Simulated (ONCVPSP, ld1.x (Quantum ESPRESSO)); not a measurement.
# Pseudopotentials across the periodic table

Generated with ld1.x 7.5 (TM, RRKJ, ultrasoft, PAW), atompaw 4.2 or ONCVPSP 4.0.1. The cutoff is in Ry: for ld1.x and atompaw files where the sum of valence levels is converged to 10 mRy in a Bessel basis, for ONCV files where the hardest occupied wave has 1 mHa per electron of residual kinetic energy. The error is the largest all-electron minus pseudo excitation energy over each file’s own test configurations (ionisations up to +4, promotions, holes and added fractions of an electron), all of which were solved. The labels leave out finer settings (local radius, basis sizes, second energies), which also bear on the numbers. Spin-polarised tests are not counted. The rows are a selection from randomly drawn settings: files with unsolved tests, undetermined cutoffs or missed reference levels are left out.

A true bound ghost makes a file unfit for plane-wave use even where its test errors are small: the radial tests pick states by their node count and pass the ghost by.

| element | potential | cutoff (Ry) | largest error (meV) | bound ghosts |
| --- | --- | --- | --- | --- |
| Si | ONCV, BLYP, scalar-relativistic, rc 1.00/0.74 (sp), local smoothed, core correction no, reference 2s2 2p6 3s2, qcut 13.9/12.4, projectors 2/2 | 891 | -8.1 | none |
| Sc | ONCV, PBEsol, scalar-relativistic, rc 1.50/1.60/2.35 (spd), local smoothed, core correction no, reference 3s2 3p6 3d1, qcut 7.6/7.8/6.3, projectors 1/1/2 | 42 | +239 | none |
| Mo | ONCV, PBE, scalar-relativistic, rc 3.05/1.25/2.30 (spd), local smoothed, core correction no, reference 4p6 4d5.5 5s0.5, qcut 1.7/7.6/6.5, projectors 2/3/2 | 58 | -66 | s |
| Rh | ONCV, PBE, scalar-relativistic, rc 1.55/1.60/1.95 (spd), local smoothed, core correction no, reference 4s2 4p6 4d7 5s2, qcut 8.2/8.6/8.3, projectors 2/3/2 | 56 | -4.8 | none |
| Re | ONCV, PBE, scalar-relativistic, rc 1.65/1.70/2.75/0.50 (spdf), local smoothed, core correction no, reference 4f14 5s2 5p6 5d5 6s2, qcut 7.5/9.6/5.5/22.6, projectors 2/1/2/1 | 2170 | -286 | s, p, d |
| Pt | ONCV, PBE, scalar-relativistic, rc 1.40/1.60/1.40 (spd), local d, core correction yes, reference 5s2 5p6 5d9 6s1, qcut 6.9/10.4/7.2, projectors 2/1/0 | 136 | -5.7 | none |
| Pb | ONCV, LDA (Perdew-Wang 92), fully relativistic, rc 1.35/1.75/1.65 (spd), local smoothed, core correction yes, reference 5s2 5p6 5d10 6s2 6p1.5, qcut 7.7/8.5/8, projectors 2/2/2 | 51 | -1.8 | none |
| Po | TM, PBE, non-relativistic, rc 2.15/2.50/1.80 (spd), local s, core correction no, reference 5d10 6s2 6p4 | 60 | -312 | none |
| Es | ONCV, PBEsol, scalar-relativistic, rc 1.85/2.35/4.00 (spd), local smoothed, core correction yes, reference 6s2 6p6 6d1 7s1.75, qcut 5.3/5.4/3.2, projectors 3/2/2 | 25 | +43 | none |

(1) Fill in the row for Cm: ONCV, PBEsol, fully relativistic, rc 1.50/1.60/3.05/1.30 (spdf), local smoothed, core correction yes, reference 5f7 6s2 6p6 6d1, qcut 5/5.9/4.2/15.1, projectors 2/3/2/1.

## Answers

(1) cutoff 140 Ry, largest error -84 meV, bound ghosts: p3/2.

Run times: 10 timed runs behind this took 2.2 to 10 s of wall time each (median 4.5 s), on one thread (processor not recorded).
